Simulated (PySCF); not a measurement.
Bonding in `O=CNC1=C[SiH2]C=C1`

C₅H₇NOSi.
Numbering: `[O:1]=[CH:2][NH:3][C:4]1=[CH:5][SiH2:6][CH:7]=[CH:8]1` (hydrogens: H9 on C2; H10 on N3; H11 on C5; H12, H13 on Si6; H14 on C7; H15 on C8)

Geometry (PBE0-D3(BJ)/def2-SVP, Å), atoms numbered from 1 in this order:
```
atom  x, y, z in Å
O1     2.4854   -1.8575    0.0412
C2     2.6699   -0.6769   -0.1106
N3     1.7042    0.2924   -0.1514
C4     0.3270    0.1171   -0.0337
C5    -0.3360   -1.0501    0.1628
Si6   -2.1459   -0.6269    0.2327
C7    -1.8293    1.2079   -0.0282
C8    -0.4966    1.3521   -0.1389
H9     3.6879   -0.2355   -0.2379
H10    2.0325    1.2412   -0.2831
H11    0.1911   -1.9978    0.2486
H12   -2.8079   -0.9213    1.5414
H13   -2.9793   -1.2337   -0.8509
H14   -2.5132    2.0559   -0.0951
H15    0.0000    2.3178   -0.3009
```

Bond orders from the PBE0/pcSseg-1 density (PySCF). One conformer (not necessarily the lowest) at the PBE0-D3(BJ)/def2-SVP geometry, without solvent, vibrations or thermal averaging.

How far do the computed orders between heavy atoms stray from the drawn ones?

The largest departure is 0.237, at C4–C5 (drawn double, 1.763). Drawn single, order above 1.12: C2–N3 (1.131).

Set the Mayer orders of the bonds between heavy atoms beside their lengths.

```json
{"bond": "O1–C2", "drawn as": "double", "length (Å)": "1.204", "Mayer order": "1.935"}
{"bond": "C2–N3", "drawn as": "single", "length (Å)": "1.369", "Mayer order": "1.131"}
{"bond": "N3–C4", "drawn as": "single", "length (Å)": "1.393", "Mayer order": "0.995"}
{"bond": "C4–C5", "drawn as": "double", "length (Å)": "1.357", "Mayer order": "1.763"}
{"bond": "C5–Si6", "drawn as": "single", "length (Å)": "1.860", "Mayer order": "0.909"}
{"bond": "Si6–C7", "drawn as": "single", "length (Å)": "1.880", "Mayer order": "0.880"}
{"bond": "C7–C8", "drawn as": "double", "length (Å)": "1.345", "Mayer order": "1.877"}
{"bond": "C8–C4", "drawn as": "single", "length (Å)": "1.488", "Mayer order": "1.030"}
```

Bonds between the same two heavy elements. C–N: lowest N3–C4 (0.995, 1.393 Å), highest C2–N3 (1.131, 1.369 Å). C–C: lowest C8–C4 (1.030, 1.488 Å), highest C7–C8 (1.877, 1.345 Å). C–Si: lowest Si6–C7 (0.880, 1.880 Å), highest C5–Si6 (0.909, 1.860 Å).

And the bonds to hydrogen?

C–H: 0.92 to 0.96 (4 bonds); H–N: 0.92 (1 bond); H–Si: 0.93 (2 bonds).

Sum the orders of all bonds at each heavy atom with more than one neighbour and set the sums beside the valence in the SMILES.

C2 4.002 (drawn 4), N3 3.044 (drawn 3), C4 3.788 (drawn 4), C5 3.589 (drawn 4), Si6 3.649 (drawn 4), C7 3.696 (drawn 4), C8 3.863 (drawn 4). Orders between atoms that aren't bonded are not in these sums.

Mayer orders depend on the basis set.

The PBE0/pcSseg-1 NMR shielding run behind this (15 atoms in its input) needed 53 s of wall time on one thread of Arm Neoverse N1, with a peak memory of 0.84 GiB. The host was shared, so the time is rough.
